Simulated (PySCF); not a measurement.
The same groups moved round the core (azulene boryl). All species are isolated molecules in the gas phase. One relaxed conformer stands for each flexible species; it need not be the lowest. Strings in code marks are SMILES.

Method: PBE-D3(BJ)/def2-TZVP // PBE0-D3(BJ)/def2-SVP (PySCF). Excitations are Tamm–Dancoff values on a coarser integration grid. The basis has no diffuse functions, so Rydberg states are missing or too high.

```tsv
species	S1 excitation (TDA) (eV)	S1–T1 gap (TDA) (eV)
`Bc1cc2cccccc-2c1`	1.93	(withheld)
`Bc1ccc2cccccc1-2`	2.50	0.38
`Bc1cccc2cccc-2c1`	2.49	0.58
`Bc1ccccc2cccc1-2`	(withheld)	0.46
```

Complete the blanks.


- `Bc1cc2cccccc-2c1`, S1–T1 gap (TDA) (eV): 0.45
- `Bc1ccccc2cccc1-2`, S1 excitation (TDA) (eV): 1.79
